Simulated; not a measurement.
Results of a calculation; reference values are marked as such.
Pu X, 85 electrons, occupied as [Hg] 5f3 6p2 (the NIST ground configuration).

Code: a radial shooting solver on a logarithmic mesh with Libxc functionals. Model: scalar-relativistic Kohn-Sham, exchange-only LDA, spin-polarised, spherical densities, point nucleus; open shells are filled with parallel spins first (spin-orbit coupling, left out, can overturn this in heavy ions).

Energy parts (Ry):
| part | energy |
|---|---|
| total | -59054.6698 |
| kinetic | 70226.0871 |
| electron-nucleus | -149460.0096 |
| Hartree | 21103.6198 |
| exchange | -924.3670 |

Orbitals (lengths in bohr, moments of r in powers of bohr; r(90%) holds 90 % of the orbital's charge):
| orbital | occ. | eigenvalue (Ry) | r(90%) | <r> |
|---|---|---|---|---|
| 1s up | 1 | -8999.750 | 0.0245 | 0.01321 |
| 1s down | 1 | -8999.741 | 0.0245 | 0.01321 |
| 2s up | 1 | -1704.258 | 0.0867 | 0.05545 |
| 2s down | 1 | -1704.251 | 0.0867 | 0.05545 |
| 2p up | 3 | -1405.882 | 0.0851 | 0.05201 |
| 2p down | 3 | -1405.874 | 0.0851 | 0.05201 |
| 3s up | 1 | -440.2287 | 0.210 | 0.1431 |
| 3s down | 1 | -440.1918 | 0.210 | 0.1431 |
| 3p up | 3 | -357.9095 | 0.221 | 0.1480 |
| 3p down | 3 | -357.8711 | 0.221 | 0.1480 |
| 3d up | 5 | -289.0793 | 0.208 | 0.1347 |
| 3d down | 5 | -289.0475 | 0.208 | 0.1347 |
| 4s up | 1 | -120.4108 | 0.442 | 0.3092 |
| 4s down | 1 | -120.3784 | 0.442 | 0.3092 |
| 4p up | 3 | -93.55292 | 0.482 | 0.3342 |
| 4p down | 3 | -93.52134 | 0.482 | 0.3342 |
| 4d up | 5 | -67.44095 | 0.512 | 0.3463 |
| 4d down | 5 | -67.40636 | 0.512 | 0.3462 |
| 4f up | 7 | -40.05232 | 0.526 | 0.3403 |
| 4f down | 7 | -40.00801 | 0.525 | 0.3401 |
| 5s up | 1 | -34.15304 | 0.898 | 0.6373 |
| 5s down | 1 | -34.01809 | 0.896 | 0.6361 |
| 5p up | 3 | -25.69599 | 1.02 | 0.7173 |
| 5p down | 3 | -25.52732 | 1.02 | 0.7153 |
| 5d up | 5 | -17.00991 | 1.20 | 0.8297 |
| 5d down | 5 | -16.79626 | 1.19 | 0.8252 |
| 5f up | 3 | -8.89623 | 1.65 | 1.096 |
| 5f down | 0 | -8.60325 | 1.64 | 1.085 |
| 6s up | 1 | -12.14125 | 1.82 | 1.304 |
| 6s down | 1 | -11.78690 | 1.82 | 1.301 |
| 6p up | 2 | -9.67488 | 2.10 | 1.501 |
| 6p down | 0 | -9.31385 | 2.11 | 1.505 |

The highest occupied level is 5f up at -121.04 eV. The configuration is held as typed, so some empty levels lie below it. Summed over all electrons, <r^2> = 29.69 bohr^2, which gives a Langevin (diamagnetic) susceptibility term of -23.5 x 10^-6 cm^3/mol.

Cost: the run behind this took 0.39 s of wall time on one thread (processor not recorded).
